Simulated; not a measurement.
Reaction (formal exchange of groups at the Se–Si bond): `[OH][SbH][SiH2][SeH]` + `S[CH2][GaH2]` → `S[CH]([GaH2])[SeH]` + `[OH][SbH][SiH3]`

Program: an electronic-structure code. Geometries: PBE0-D4/def2-TZVP. ΔE: electronic, gas phase. CBS: MP2 limit from def2 TZ/QZ plus the TZ coupled-cluster correction, frozen cores. Functionals use def2-TZVPP. B3LYP here is the variant with VWN-RPA as its local correlation; programs differ in this. HSE06 is defined as in plane-wave codes. def2 core potentials past Kr. For Ga, Sb, Se outer-core shells are correlated without core-valence functions, which leaves a few kJ/mol of doubt a bond. Scalar relativity is left out up to krypton. Each species was taken in one conformer, which may not be the lowest. Close contacts that the SMILES don't draw, and that count in the energies: Ga···S 2.62 Å in `S[CH2][GaH2]`; Ga···S 2.61 Å in `S[CH]([GaH2])[SeH]`.

`[OH][SbH][SiH2][SeH]`:

```xyz
9

O    -1.070    1.567    0.438
Sb   -1.676   -0.233   -0.159
Si    0.720   -1.213    0.008
Se    2.153    0.546   -0.097
H    -1.621    1.880    1.161
H    -1.410    0.124   -1.811
H     0.977   -2.148   -1.119
H     0.865   -1.984    1.273
H     1.063    1.461    0.306
```

`S[CH2][GaH2]`:

Z-matrix (Å, degrees):
```
C
Ga 1 1.974
S 1 1.841 2 86.7
H 1 1.086 2 123.6 3 -112.7
H 1 1.089 2 115.8 3 105.7
H 2 1.566 1 117.0 3 84.2
H 2 1.562 1 117.8 3 -90.7
H 3 1.343 1 97.2 2 -79.3
```

`S[CH]([GaH2])[SeH]`:

```xyz
9

S     0.275    1.379   -1.111
C    -0.022   -0.415   -0.754
Ga   -1.125    0.222    0.761
Se    1.544   -1.521   -0.577
H     1.245    1.556   -0.200
H    -0.591   -0.776   -1.609
H    -2.647    0.464    0.523
H    -0.325    0.469    2.083
H     1.647   -1.379    0.883
```

`[OH][SbH][SiH3]`:

Z-matrix (Å, degrees):
```
Si
Sb 1 2.580
H 1 1.489 2 108.7
H 1 1.486 2 109.4 3 -118.5
H 1 1.485 2 110.8 3 120.6
O 2 1.984 1 92.4 3 -163.3
H 2 1.717 1 90.2 3 -68.1
H 6 0.960 2 109.5 1 -146.8
```

Question: Is it downhill or uphill in electronic energy at CCSD(T)/CBS, and by how much? (Best estimate.)

Answer: the program gave: Uphill: ΔE = +109.2 kJ/mol.

Question: What do these levels give: B3LYP-D4, HSE06-D4, ωB97X-V, ωB97M-V, B2PLYP, PBE, r2SCAN, r2SCANh, r2SCAN0, LC-ωPBE, MP2/def2-SVP, SCS-MP2/def2-QZVPP? (Estimate.)

Answer: the program gave: B3LYP-D4 107.4, HSE06-D4 113.2, ωB97X-V 107.9, ωB97M-V 110.4, B2PLYP 107.5, PBE 109.5, r2SCAN 113.3, r2SCANh 114.4, r2SCAN0 116.0, LC-ωPBE 111.9, MP2/def2-SVP 108.9, SCS-MP2/def2-QZVPP 104.6 kJ/mol.

Largest T1 diagnostic among the species: 0.014.

From BLYP to BHLYP (50 % exact exchange), in def2-TZVPP and without D4, ΔE moves by +7.8 kJ/mol. At CCSD(T), def2-SVP lies −3.9 kJ/mol from the extrapolated value and def2-TZVPP −4.6 kJ/mol. Leaving LDA and LC-ωPBE aside and taking each functional with its dispersion term where it has one, the values, not all of them listed here, spread over 13.1 kJ/mol, from BLYP-D4 to r2SCAN0-D4. LDA lies +4.6 kJ/mol from PBE without D4.

Wall-clock times of runs on species here (8 to 9 atoms): BLYP-D4/def2-TZVPP single point (4 runs), 1.1 to 2.6 s each; PBE0-D4/def2-TZVPP single point (4 runs), 1.8 to 4.7 s each; r2SCAN0-D4/def2-TZVPP single point (4 runs), 2.4 to 7.5 s each; B97M-V/def2-TZVPP single point (4 runs), 4.1 to 13 s each; PBE0-D4/def2-TZVP relaxation (4 runs), 24 to 48 s each; PBE0-D4/def2-TZVP vibrational analysis (4 runs), 79 s to 3.4 min each. They ran on 2 to 4 threads of various AMD EPYC and Arm Neoverse processors. The hosts were shared, so the times are rough. The program was a development build.
